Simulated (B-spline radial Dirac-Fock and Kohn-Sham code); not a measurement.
# Compton profile of Am⁸⁹⁺

System: americium as Am⁸⁹⁺, [He] 2s2 2p2.

Input of the calculation (task.json; shells as n, l, electrons):

```json
{"items": [{
  "Z": 95,
  "q": 89,
  "cfg": [[1, 0, 2], [2, 0, 2], [2, 1, 2]],
  "A": 243,
  "rrms": 5.9048,
  "do": ["scatter"],
  "s": [0.0, 0.05, 0.06, 0.07, 0.09, 0.11, 0.14, 0.17, 0.21, 0.26, 0.32, 0.4, 0.49, 0.61, 0.75, 0.93, 1.15, 1.42, 1.75, 2.16, 2.67, 3.3, 4.09],
  "pz": [0, 0.1, 0.2, 0.3, 0.4, 0.5, 0.6, 0.8, 1.0, 1.2, 1.4, 1.6, 1.8, 2.0, 2.5, 3.0, 4.0, 5.0, 7.0, 10.0, 15.0, 20.0, 30.0, 40.0, 60.0, 100.0],
  "hv_scatter": [1000, 2000, 5000, 10000, 17479.3, 30000, 500000, 1000000]
}]}
```

Run with: `python xray_run.py task.json out`

Method: the impulse approximation on Dirac-Fock densities. Computed with a B-spline atomic structure program. pz is in atomic units of momentum; subshell profiles are per electron, for a selection of subshells; open shells are spread over both j values by their weights.

```tsv
pz	J total	J 1s1/2	J 2s1/2	J 2p1/2	J 2p3/2
0	0.08943	0.00703	0.0245	0.0117	0.0140
1.2	0.08925	0.00702	0.0244	0.0117	0.0140
1.4	0.08918	0.00702	0.0243	0.0117	0.0140
1.6	0.08911	0.00702	0.0243	0.0117	0.0140
1.8	0.08902	0.00702	0.0243	0.0117	0.0140
2	0.08893	0.00702	0.0242	0.0117	0.0140
2.5	0.08864	0.00701	0.0241	0.0117	0.0140
3	0.08830	0.00701	0.0239	0.0117	0.0140
4	0.08743	0.00700	0.0235	0.0117	0.0140
5	0.08634	0.00698	0.0230	0.0117	0.0140
7	0.08351	0.00694	0.0216	0.0117	0.0139
10	0.07793	0.00686	0.0191	0.0116	0.0138
15	0.06635	0.00665	0.0141	0.0112	0.0131
20	0.05406	0.00638	0.00936	0.0104	0.0117
30	0.03377	0.00569	0.00324	0.00800	0.00794
40	0.02159	0.00490	0.00108	0.00535	0.00455
60	0.01093	0.00337	0.000620	0.00200	0.00122
100	0.003915	0.00141	0.000377	0.000301	0.000103
```

J(0) = 0.08943. The 2s1/2 subshell gives the largest part, 55 %.

Mean momentum ⟨p⟩ by subshell (a.u.): 1s1/2 119, 2s1/2 43.7, 2p1/2 56.1, 2p3/2 44.6.
